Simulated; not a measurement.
Gas-phase electronic energies from the program, PBE0-D4/def2-TZVP geometries. CCSD(T)/CBS adds triple-zeta CCSD(T) − MP2 to the extrapolated MP2 energy (def2 sets, frozen cores). Functionals use def2-TZVPP. Elements past krypton have def2 core potentials. For In outer-core shells are correlated without core-valence functions, which leaves a few kJ/mol of doubt a bond. Each species was taken in one conformer, which may not be the lowest.

`CB1CN1[SiH3]` + `[OH][In]([F])[SH]` → `[F][In]([SH])[O][SiH3]` + `CB1CN1`  (ligand exchange at the Si–N bond)

```
        level  ΔE (kJ/mol)
    r2SCAN-D4        -23.0
HF/def2-TZVPP        -36.6
```

(1) What does CCSD(T)/CBS give? (An estimate is asked.)

Largest T1 diagnostic among the species: 0.016.

Answers

(1) The calculation gave: -26.8 kJ/mol. The listed levels differ from it by 3.8, -9.8 kJ/mol.

From PBE to PBE0 (25 % exact exchange), in def2-TZVPP and without D4, ΔE moves by −4.5 kJ/mol. The D4 term adds +3.2 kJ/mol with B3LYP and +1.8 kJ/mol with PBE0; it sums over pairs of atoms, weighted by their polarisabilities, and B3LYP, whose exchange is more repulsive, gets the larger term.

B3LYP here is the variant with VWN-RPA as its local correlation; programs differ in this.

CCSD(T)/CBS has its own doubt, a few kJ/mol and more with outer-core shells, so smaller differences from it don't rank the levels.

Wall times of runs on species here (6 to 13 atoms): PBE0-D4/def2-TZVPP single point (4 runs), 2.4 to 6.5 s each; PBE0-D4/def2-TZVP vibrational analysis (2 runs), 2 to 4.4 min each. They ran on 2 to 4 threads of various AMD EPYC, Arm Neoverse and Intel Xeon processors. The hosts were shared, and the program was a development build.
